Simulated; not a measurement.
Input (RI-MP2/aug-cc-pVTZ): A basis named .json is the Basis Set Exchange file of that set.

Input:
```yaml
crystal:
  periodic: [false, false, false]
  atoms:
    - {symbol: C, position_ang: [-0.74598462, 0.07954784, 0.23255547]}
    - {symbol: F, position_ang: [0.73298763, -0.10811036, -0.07052530]}
    - {symbol: H, position_ang: [-0.92133566, 1.08748682, -0.22113066]}
    - {symbol: H, position_ang: [-1.19964527, -0.59178060, -0.53947446]}
basis:
  gaussian:
    orbitals: aug-cc-pVTZ
    fitting: {mean_field: def2-universal-jkfit, correlation: aug-cc-pVTZ-RIFIT.json}
total_charge: -1
magnetization: {spin_polarized: false}
correlation: {method: mp2, electrons: outside_noble_gas}
```

End of the output:

```
integrals: 0.04 GiB planned
188 factors; integrals over basis functions are off by at most 9.6e-1 eV
304 factors; integrals over basis functions are off by at most 6.2e-1 eV
mean field: 0.18 GiB planned
mean field evaluation 1: about -3764.5844 eV, gradient 3.1e1 eV
mean field evaluation 2: about -3765.8280 eV, gradient 2.3e1 eV
mean field evaluation 4: about -3766.4879 eV, gradient 9.0e-1 eV
mean field evaluation 8: about -3766.4999 eV, gradient 1.7e-6 eV
mean field -3766.49988815 eV, -138.4163178642 hartree, gradient 1.7e-6 eV, S^2 0.000000; 0 other end points of the search recorded, 0 dependent functions left out
2 core orbitals not correlated
reference -3766.49988815 eV, -138.4163178642 hartree; 7, 7 occupied and 129, 129 virtual orbitals, 304 factors
second order -12.48504190 eV of doubles, -0.00000000 eV of singles
Total energy: -3778.98493005 eV, -138.8751346915 hartree
```
